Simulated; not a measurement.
Reaction (formal exchange of groups at a Ge–F bond): `[F][GeH2][F]` + `C=CF` → `F/C=[CH]\[GeH2][F]` + H–F

Program: an electronic-structure code. Geometries: PBE0-D4/def2-TZVP. ΔE: electronic, gas phase. CCSD(T)/CBS adds triple-zeta CCSD(T) − MP2 to the extrapolated MP2 energy (def2 sets, frozen cores). This one scheme is used for every species. Functionals use def2-TZVPP. For Ge outer-core shells are correlated without core-valence functions, which leaves a few kJ/mol of doubt a bond. Scalar relativity is left out up to krypton. Each species was taken in one conformer, which may not be the lowest.

| level | ΔE (kcal/mol) |
| --- | --- |
| ωB97M-V | 17.4 |
| B2PLYP | 18.7 |
| HF/def2-TZVPP | 22.1 |
| MP2/def2-TZVPP | 15.3 |
| CCSD/def2-TZVPP | 16.6 |
| CCSD(T)/def2-TZVPP | 16.0 |
| MP2/CBS(def2) | 14.7 |
| CCSD/CBS(def2) | 16.0 |

Problem. What does CCSD(T)/CBS give? (Estimate.)

Solution. The calculation gave: +15.4 kcal/mol. The listed levels differ from it by 2.0, 3.3, 6.7, -0.1, 1.2, 0.6, -0.7, 0.6 kcal/mol.

Largest T1 diagnostic among the species: 0.012.

The D4 term adds −1.9 kcal/mol with B3LYP and −1.0 kcal/mol with PBE0; it sums over pairs of atoms, weighted by their polarisabilities, and B3LYP, whose exchange is more repulsive, gets the larger term. In def2-TZVPP, CCSD(T) changes the Hartree–Fock value by −6.1 kcal/mol (the triples alone add −0.6 kcal/mol) and MP2 changes it by −6.8 kcal/mol.

B3LYP here is the variant with VWN-RPA as its local correlation; programs differ in this.

CCSD(T)/CBS has its own doubt, a few kJ/mol and more with outer-core shells, so smaller differences from it don't rank the levels.

Wall-clock times of runs on species here (2 to 9 atoms): PBE0-D4/def2-TZVPP single point (4 runs), 0.15 to 3.3 s each on 2 to 4 threads; wB97M-V/def2-TZVPP single point (4 runs), 0.55 to 11 s each on 2 to 4 threads; CCSD(T)/def2-TZVPP single point (4 runs), 0.25 s to 3 min each on 2 to 4 threads; PBE0-D4/def2-TZVP vibrational analysis (3 runs), 1.2 to 30 s each on 2 threads. The processor was Arm Neoverse V1 (where recorded). Some hosts were shared, and the program was a development build.
